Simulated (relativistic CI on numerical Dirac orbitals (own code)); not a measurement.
**Sensitivity of the levels of At50+ to α and to the nuclear radius**

Method of calculation: Dirac-Coulomb-Breit CI, orbitals from a KLI potential per configuration, derivatives by finite differences, unscaled Slater integrals, QED left out (own radial code, finite nucleus).

Configuration list (outside the closed core [Ar] 3d10): 4s2 4p5, 4s 4p6, 4s2 4p4 4d, 4s2 4p4 4f, 4s 4p5 4d, 4s 4p5 4f. Double excitations out of closed p, d and f shells are left out; levels of such configurations are missing from the list, as are those of other unlisted configurations, and high levels can miss mixing partners.

With x = (α/α₀)² − 1 an excitation energy changes as ω = ω₀ + qx; K = 2q/ω₀ is the relative enhancement. Terms are leading LS components, so labels can repeat. The field-shift factor is F = δν/δ⟨r²⟩ for the transition from the lowest level.

Lowest level 4s2 4p5 2P°_3/2.

```
            Level  ω₀ (cm⁻¹)   q (cm⁻¹)      K  F (GHz/fm²)
4s2 4p4 4d 4D_3/2    1537801      86880  0.113         35.5
4s2 4p4 4d 4D_5/2    1566620      99200  0.127           35
4s2 4p4 4d 4P_1/2    1572012     102200   0.13        0.248
4s2 4p4 4d 2F_7/2    1585660      87130   0.11         33.5
  4s2 4p5 2P°_1/2    1587601  2.076e+06   2.62         -627
4s2 4p4 4d 2D_3/2    1674049      96410  0.115         35.9
4s2 4p4 4d 2F_7/2    1875041     428300  0.457           49
4s2 4p4 4d 4F_9/2    1883556     426400  0.453         48.4
4s2 4p4 4d 2P_1/2    1923591     479100  0.498         -129
4s2 4p4 4d 2D_5/2    2021092     432000  0.428         53.3
4s2 4p4 4d 2P_3/2    2079466     451100  0.434         45.6
4s2 4p4 4d 2D_5/2    2113600     458900  0.434         38.2
    4s 4p6 2S_1/2    2737034  2.258e+06   1.65        -5760
```

At this charge energies of transitions that change n are usually good to better than 1 %, and those within a shell (Δn = 0) to a few per cent.
